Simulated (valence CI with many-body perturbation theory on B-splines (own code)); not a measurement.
## E1 transitions of Cf⁹¹⁺

Method: configuration interaction combined with many-body perturbation theory (CI+MBPT): five valence electrons over a frozen Dirac-Fock core [He], a basis of 11 s, 11 p, 10 d, 8 f, 5 g, 2 h functions for each j, with the one-electron correlation potential Σ1 (screened to all orders), the two-electron term Σ2, the three-electron term Σ3, Breit, model QED; selected single and double excitations, second order for the rest, scaled by the run's own slope (own B-spline code, finite nucleus).

The last digits are not significant, and no measured levels were compared; by estimate large intervals hold to a few tenths of a per cent, small ones and those within an open d or f shell to about a per cent. Among the levels kept, up to 7700 cm⁻¹ of a level comes from second order outside the variational space, and about a tenth of that is noise between levels of different J, which matters for small intervals.

Lines 51 to 100 of 600 in falling wavelength, among levels below 2050.3 Ry, chosen from the strongest by gf and those to the six lowest levels. Wavelengths and rates use the calculated energies. Electric multipoles are in the length gauge, E1 and E2 with the static RPA response of the core. Weak lines are less certain than strong ones. Lines between different terms over intervals too small for the method are left out, as are lines whose strength nearly cancels. The highest levels of a list are the least certain.

Levels are named by their leading jj configuration (3d3/2^4 stands for four electrons in 3d with j = 3/2), which in mixed levels can hold well under half, so a name can repeat and another be missing. Letters in brackets count levels of one name in rising energy.

```tsv
λ vac (nm)	Upper	Lower	A (s⁻¹)	log gf	Branch %
2.617	(2s 2p1/2^2 2p3/2 3d5/2) J=5/2 [a]	(2s 2p1/2^2 2p3/2 3p3/2) J=5/2 [a]	9.83e+10	-1.22	0.0
2.607	(2s^2 2p1/2 2p3/2 3d5/2) J=1/2	(2s^2 2p1/2 2p3/2 3p3/2) J=1/2 [b]	2.47e+11	-1.30	0.0
2.596	(2s^2 2p1/2 2p3/2 3d5/2) J=3/2 [b]	(2s^2 2p1/2 2p3/2 3p3/2) J=1/2 [b]	1.71e+11	-1.16	0.0
2.596	(2s 2p1/2^2 2p3/2 3d5/2) J=9/2	(2s^2 2p1/2 2p3/2 3d5/2) J=7/2 [a]	4.01e+11	-0.39	27.7
2.589	(2s^2 2p1/2 2p3/2 3d5/2) J=3/2 [a]	(2s^2 2p1/2 2p3/2 3p3/2) J=3/2 [b]	1.17e+11	-1.33	0.0
2.589	(2s 2p1/2^2 2p3/2 3d5/2) J=7/2 [a]	(2s 2p1/2^2 2p3/2 3p3/2) J=5/2 [a]	3.26e+11	-0.58	0.0
2.567	(2s^2 2p1/2 2p3/2 3d5/2) J=5/2 [b]	(2s^2 2p1/2 2p3/2 3p3/2) J=3/2 [b]	7.26e+10	-1.37	0.0
2.558	(2s 2p1/2^2 2p3/2 3p3/2) J=7/2	(2s^2 2p1/2 2p3/2 3p3/2) J=5/2 [a]	1.20e+11	-1.02	0.6
2.541	(2s 2p1/2^2 2p3/2 3d5/2) J=3/2 [b]	(2s 2p1/2^2 2p3/2 3p3/2) J=1/2 [b]	4.07e+11	-0.80	0.0
2.525	(2s 2p1/2^2 2p3/2 3d5/2) J=5/2 [b]	(2s 2p1/2^2 2p3/2 3p3/2) J=3/2 [b]	4.84e+11	-0.56	0.0
2.508	(2s 2p1/2^2 2p3/2 3d5/2) J=3/2 [a]	(2s 2p1/2^2 2p3/2 3p3/2) J=1/2 [a]	2.05e+11	-1.11	0.0
2.507	(2s 2p1/2^2 2p3/2 3d5/2) J=5/2 [a]	(2s^2 2p1/2 2p3/2 3d5/2) J=5/2 [b]	1.00e+11	-1.25	0.0
2.507	(2s^2 2p1/2 2p3/2 3d5/2) J=7/2 [b]	(2s^2 2p1/2 2p3/2 3p3/2) J=5/2 [b]	4.56e+11	-0.46	0.0
2.500	(2s 2p1/2^2 2p3/2 3d5/2) J=3/2 [b]	(2s 2p1/2^2 2p3/2 3p3/2) J=3/2 [b]	1.38e+11	-1.29	0.0
2.498	(2s 2p1/2^2 2p3/2 3p3/2) J=5/2 [a]	(2s^2 2p1/2 2p3/2 3p3/2) J=5/2 [b]	1.21e+11	-1.17	0.0
2.490	(2s^2 2p1/2^2 3d5/2) J=5/2	(2s^2 2p1/2^2 3p3/2) J=3/2	5.89e+11	-0.48	0.0
2.486	(2s 2p1/2^2 2p3/2 3d5/2) J=5/2 [a]	(2s^2 2p1/2 2p3/2 3d5/2) J=3/2 [a]	2.16e+11	-0.92	0.0
2.485	(2s 2p1/2^2 2p3/2 3d5/2) J=7/2 [b]	(2s 2p1/2^2 2p3/2 3p3/2) J=5/2 [b]	5.93e+11	-0.36	0.0
2.481	(2s 2p1/2^2 2p3/2 3d5/2) J=7/2 [a]	(2s^2 2p1/2 2p3/2 3d5/2) J=5/2 [b]	1.31e+11	-1.01	0.0
2.465	(2s^2 2p1/2 2p3/2 3d5/2) J=9/2	(2s^2 2p1/2 2p3/2 3p3/2) J=7/2	6.01e+11	-0.26	37.0
2.461	(2s 2p1/2^2 2p3/2 3p3/2) J=5/2 [a]	(2s^2 2p1/2 2p3/2 3p3/2) J=3/2 [b]	3.09e+11	-0.77	0.0
2.446	(2s 2p1/2^2 2p3/2 3d5/2) J=9/2	(2s 2p1/2^2 2p3/2 3p3/2) J=7/2	1.76e+11	-0.80	12.2
2.412	(2s^2 2p1/2 2p3/2 3d5/2) J=7/2 [a]	(2s^2 2p1/2 2p3/2 3p3/2) J=5/2 [a]	5.45e+11	-0.42	0.2
2.405	(2s^2 2p1/2 2p3/2 3d5/2) J=5/2 [a]	(2s^2 2p1/2 2p3/2 3p3/2) J=3/2 [a]	4.08e+11	-0.67	0.0
2.401	(2s 2p1/2^2 2p3/2 3d5/2) J=5/2 [a]	(2s 2p1/2^2 2p3/2 3p3/2) J=3/2 [a]	1.60e+11	-1.08	0.0
2.390	(2s 2p1/2^2 2p3/2 3d5/2) J=5/2 [b]	(2s 2p1/2^2 2p3/2 3p3/2) J=5/2 [b]	1.04e+11	-1.27	0.0
2.381	(2s 2p1/2^2 2p3/2 3d5/2) J=1/2	(2s 2p1/2^2 2p3/2 3p3/2) J=1/2 [a]	4.88e+11	-1.08	0.0
2.370	(2s^2 2p1/2 2p3/2 3d5/2) J=3/2 [a]	(2s^2 2p1/2 2p3/2 3p3/2) J=1/2 [a]	3.95e+11	-0.88	0.0
2.316	(2s 2p1/2^2 2p3/2 3d5/2) J=3/2 [a]	(2s 2p1/2^2 2p3/2 3p3/2) J=3/2 [a]	3.26e+11	-0.98	0.0
2.313	(2s 2p1/2^2 2p3/2^2) J=5/2	(2s^2 2p1/2 2p3/2^2) J=5/2	4.25e+10	-1.69	0.1
2.300	(2s^2 2p1/2 2p3/2 3d5/2) J=7/2 [b]	(2s^2 2p1/2 2p3/2 3p3/2) J=7/2	1.62e+11	-0.99	0.0
2.266	(2s 2p1/2^2 2p3/2 3d5/2) J=7/2 [a]	(2s 2p1/2^2 2p3/2 3p3/2) J=7/2	1.16e+11	-1.15	0.0
2.234	(2s 2p1/2^2 2p3/2^2) J=5/2	(2s^2 2p1/2 2p3/2^2) J=3/2	5.62e+10	-1.60	0.1
2.202	(2s^2 2p1/2 2p3/2 3d5/2) J=3/2 [b]	(2s^2 2p1/2 2p3/2 3p3/2) J=3/2 [a]	2.29e+11	-1.18	0.0
2.033	(2s 2p1/2^2 2p3/2^2) J=1/2	(2s^2 2p1/2 2p3/2^2) J=1/2	1.37e+11	-1.77	0.1
1.971	(2s 2p1/2^2 2p3/2 3d5/2) J=7/2 [b]	(2s^2 2p1/2 2p3/2 3d5/2) J=9/2	9.62e+10	-1.35	0.0
1.790	(2p1/2^2 2p3/2^2 3p1/2) J=5/2	(2s 2p1/2 2p3/2^2 3p1/2) J=7/2	2.27e+11	-1.18	0.0
1.772	(2s 2p1/2^2 2p3/2^2) J=3/2	(2s^2 2p1/2 2p3/2^2) J=5/2	1.64e+11	-1.51	0.0
1.764	(2p1/2^2 2p3/2^2 3s) J=5/2	(2s 2p1/2 2p3/2^2 3s) J=7/2	1.78e+11	-1.30	0.0
1.743	(2s^2 2p1/2^2 4d3/2) J=3/2	(2s^2 2p1/2^2 4p1/2) J=1/2	3.73e+12	-0.17	0.2
1.725	(2s 2p1/2^2 2p3/2^2) J=3/2	(2s^2 2p1/2 2p3/2^2) J=3/2	4.61e+10	-2.08	0.0
1.708	(2s^2 2p1/2 2p3/2 3d5/2) J=3/2 [b]	(2s^2 2p1/2^2 4p1/2) J=1/2	2.17e+12	-0.42	0.1
1.701	(2p1/2^2 2p3/2^3) J=3/2	(2s 2p1/2 2p3/2^3) J=5/2	2.79e+11	-1.31	0.1
1.687	(2s^2 2p1/2^2 4p3/2) J=3/2	(2s^2 2p1/2^2 4s) J=1/2	7.29e+12	0.09	4.5
0.9757	(2s^2 2p1/2^2 6p1/2) J=1/2	(2s^2 2p1/2^2 5d3/2) J=3/2	2.08e+13	-0.23	9.6
0.9730	(2s^2 2p1/2^2 6s) J=1/2	(2s^2 2p1/2^2 5p3/2) J=3/2	3.36e+13	-0.02	12.3
0.8991	(2s^2 2p1/2^2 6p3/2) J=3/2	(2s^2 2p1/2^2 5d5/2) J=5/2	9.97e+12	-0.32	10.0
0.8980	(2s^2 2p1/2^2 6d3/2) J=3/2	(2s^2 2p1/2^2 5f5/2) J=5/2	4.61e+12	-0.65	1.6
0.8907	(2s^2 2p1/2^2 6d5/2) J=5/2	(2s^2 2p1/2^2 5f7/2) J=7/2	3.53e+12	-0.60	0.6
0.8875	(2s^2 2p1/2^2 6f5/2) J=5/2	(2s^2 2p1/2^2 5g7/2) J=7/2	1.06e+12	-1.12	0.3
```

The run behind this needed 2.4 min of wall time on one thread of Arm Neoverse V1. The host was shared with other jobs.
